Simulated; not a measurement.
The program was given this input:
Input:
```yaml
crystal:
  periodic: [false, false, false]
  atoms:
    - {symbol: C, position_ang: [1.29842590, -0.00034985, -0.00013940]}
    - {symbol: C, position_ang: [-0.00000000, -0.00000000, -0.00000000]}
    - {symbol: C, position_ang: [-1.29842590, 0.00034985, 0.00013940]}
    - {symbol: H, position_ang: [1.89077598, -0.73460745, -0.54286750]}
    - {symbol: H, position_ang: [1.89128809, 0.73358839, 0.54246146]}
    - {symbol: H, position_ang: [-1.89081536, 0.88870580, -0.21072798]}
    - {symbol: H, position_ang: [-1.89124871, -0.88768675, 0.21113402]}
basis:
  gaussian:
    orbitals: pc-2.json
total_charge: 1
magnetization: {spin_polarized: true, initial_magnetization: 1}
correlation: {method: mp2}
```
The basis file holds pc-2 in the JSON format of the Basis Set Exchange.

Problem. Give the SCF-reference <S^2> at the level MP2/pc-2.

Solution. 0.844

Problem. Give the total energy at the level MP2/pc-2.

Solution. -116.0100 Eh

Problem. What is the computed MP2 correlation energy (MP2/pc-2)?

Solution. -0.4111 Eh

Problem. What is the computed number of basis functions (MP2/pc-2)?

Solution. 146
